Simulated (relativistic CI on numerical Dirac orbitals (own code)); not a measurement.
## Forbidden transitions in At⁵⁰⁺

Method of calculation: Dirac-Coulomb-Breit CI, separate exchange-only KLI orbitals for each configuration, a model potential for QED, unscaled Slater integrals (own radial code, finite nucleus).

Configurations in the expansion (outside the closed core [Ar] 3d10): 4s2 4p5, 4s 4p6, 4s2 4p4 4d, 4s2 4p4 4f, 4s 4p5 4d, 4s 4p5 4f, 4p6 4d, 4s2 4p3 4d 4f, 4s 4p4 4d2, 4p6 4f, 4s 4p4 4f2, 4p5 4d2, 4p4 4d3, 4p4 4d2 4f. Double excitations out of closed p, d and f shells are left out; levels of such configurations are missing from the list, as are those of other unlisted configurations, and high levels can miss mixing partners.

```tsv
λ vac (nm)	Lower	Upper	Type	A (s⁻¹)	gf	Branching (%)
2.3555	4s2 4p4 4d 4F_9/2 [9]	4s 4p4 4d2 4H_13/2 [172]	E2	3.08e+08	3.58e-04	n/a
2.5476	4s2 4p4 4d 2D_3/2 [7]	4s2 4p3 4d 4f 2P_1/2 [105]	E2	2.73e+08	5.32e-05	n/a
5.4132	4s2 4p5 2P°_3/2 [1]	4s2 4p4 4d 2F_7/2 [8]	M2	3.00e+04	1.05e-07	8.2
5.4584	4s2 4p4 4f 4G°_11/2 [37]	4s2 4p3 4d 4f 4I_15/2 [113]	M2	1.64e+04	1.17e-07	n/a
5.9156	4s2 4p4 4d 4D_7/2 [22]	4s2 4p4 4d 2D_5/2 [58]	M1	6.08e+07	1.91e-04	3.0
5.9302	4s2 4p4 4d 2F_7/2 [8]	4s2 4p4 4d 2F_7/2 [27]	M1	7.25e+06	3.06e-05	15.6
5.9773	4s2 4p4 4d 4F_9/2 [9]	4s2 4p4 4d 2F_7/2 [27]	E2	1.37e+06	5.87e-06	2.9
5.9773	4s2 4p4 4d 4F_9/2 [9]	4s2 4p4 4d 2F_7/2 [27]	M1	2.43e+07	1.04e-04	52.2
6.1615	4s2 4p4 4d 2F_7/2 [8]	4s2 4p4 4d 2G_9/2 [25]	E2	1.74e+06	9.89e-06	4.3
6.1615	4s2 4p4 4d 2F_7/2 [8]	4s2 4p4 4d 2G_9/2 [25]	M1	6.53e+06	3.72e-05	16.1
6.1878	4s2 4p4 4d 2F_7/2 [8]	4s2 4p4 4d 2F_5/2 [24]	M1	4.41e+07	1.52e-04	20.0
6.2124	4s2 4p4 4d 4F_9/2 [9]	4s2 4p4 4d 2G_9/2 [25]	E2	2.50e+06	1.44e-05	6.2
6.2124	4s2 4p4 4d 4F_9/2 [9]	4s2 4p4 4d 2G_9/2 [25]	M1	2.83e+07	1.64e-04	69.8
6.2259	4s2 4p4 4d 4D_5/2 [3]	4s2 4p4 4d 2G_7/2 [18]	E2	1.48e+06	6.89e-06	3.8
6.2259	4s2 4p4 4d 4D_5/2 [3]	4s2 4p4 4d 2G_7/2 [18]	M1	4.73e+06	2.20e-05	12.0
6.2953	4s2 4p5 2P°_3/2 [1]	4s2 4p5 2P°_1/2 [6]	E2	6.40e+06	7.60e-06	8.5
6.2953	4s2 4p5 2P°_3/2 [1]	4s2 4p5 2P°_1/2 [6]	M1	6.87e+07	8.16e-05	91.4
6.3066	4s2 4p4 4d 2F_7/2 [5]	4s2 4p4 4d 2G_7/2 [18]	E2	2.68e+06	1.28e-05	6.8
6.3066	4s2 4p4 4d 2F_7/2 [5]	4s2 4p4 4d 2G_7/2 [18]	M1	2.89e+07	1.38e-04	73.3
6.4186	4s2 4p4 4d 2F_7/2 [8]	4s2 4p4 4d 4D_7/2 [22]	M1	2.05e+07	1.01e-04	27.9
6.4215	4s2 4p5 2P°_3/2 [1]	4s2 4p4 4d 2F_7/2 [5]	E3	4.19e+01	2.07e-10	26.3
6.4215	4s2 4p5 2P°_3/2 [1]	4s2 4p4 4d 2F_7/2 [5]	M2	5.59e+01	2.77e-10	35.0
6.4738	4s2 4p4 4d 4F_9/2 [9]	4s2 4p4 4d 4D_7/2 [22]	E2	2.16e+06	1.09e-05	2.9
6.4738	4s2 4p4 4d 4F_9/2 [9]	4s2 4p4 4d 4D_7/2 [22]	M1	2.74e+07	1.38e-04	37.2
6.4831	4s2 4p4 4d 2D_5/2 [11]	4s2 4p4 4d 2F_7/2 [27]	E2	2.28e+06	1.15e-05	4.9
6.4831	4s2 4p4 4d 2D_5/2 [11]	4s2 4p4 4d 2F_7/2 [27]	M1	7.29e+06	3.68e-05	15.7
6.7922	4s2 4p4 4d 2D_5/2 [11]	4s2 4p4 4d 2F_5/2 [24]	M1	2.40e+07	9.95e-05	10.9
6.8923	4s2 4p4 4d 2D_5/2 [13]	4s2 4p4 4d 2F_7/2 [27]	M1	1.78e+06	1.02e-05	3.8
7.0713	4s2 4p4 4d 2D_5/2 [11]	4s2 4p4 4d 4D_7/2 [22]	M1	4.40e+06	2.64e-05	6.0
7.5610	4s2 4p4 4d 2D_5/2 [13]	4s2 4p4 4d 4D_7/2 [22]	M1	1.72e+07	1.18e-04	23.4
32.194	4s2 4p4 4d 4D_5/2 [3]	4s2 4p4 4d 2F_7/2 [8]	M1	2.54e+05	3.16e-05	69.5
32.965	4s2 4p4 4d 2F_7/2 [5]	4s2 4p4 4d 4F_9/2 [9]	M1	3.14e+05	5.12e-05	99.9
34.474	4s2 4p4 4d 2F_7/2 [5]	4s2 4p4 4d 2F_7/2 [8]	M1	8.11e+04	1.16e-05	22.2
40.653	4s2 4p3 4d 4f 4I_13/2 [88]	4s2 4p3 4d 4f 4I_15/2 [113]	M1	2.94e+05	1.16e-04	n/a
486.67	4s2 4p4 4d 4D_5/2 [3]	4s2 4p4 4d 2F_7/2 [5]	M1	6.18e+01	1.75e-06	38.7
```

Terms are leading LS components. Brackets give the number of a level in order of energy, since labels repeat. The list gives strong lines, with weight on those to low levels, among the lowest 200 of 2463 levels, so that lines to higher ones, which can be the strongest, are missing. Levels whose partners in the same complex of configurations lie outside the list can be far off, and so can their lines. Rates are taken at the computed energies, electric ones in the length gauge.

At this charge energies of transitions that change n are usually good to better than 1 %, and those within a shell (Δn = 0) to a few per cent.

LS names give the leading component of a level, which can be under half, so a name can repeat, a term be missing and a line seem to break the LS rules.

Cost: the calculation behind this took 2.3 s of wall time on one thread of Intel Xeon Platinum 8259CL (Skylake/Cascade Lake). The host was shared with other jobs.
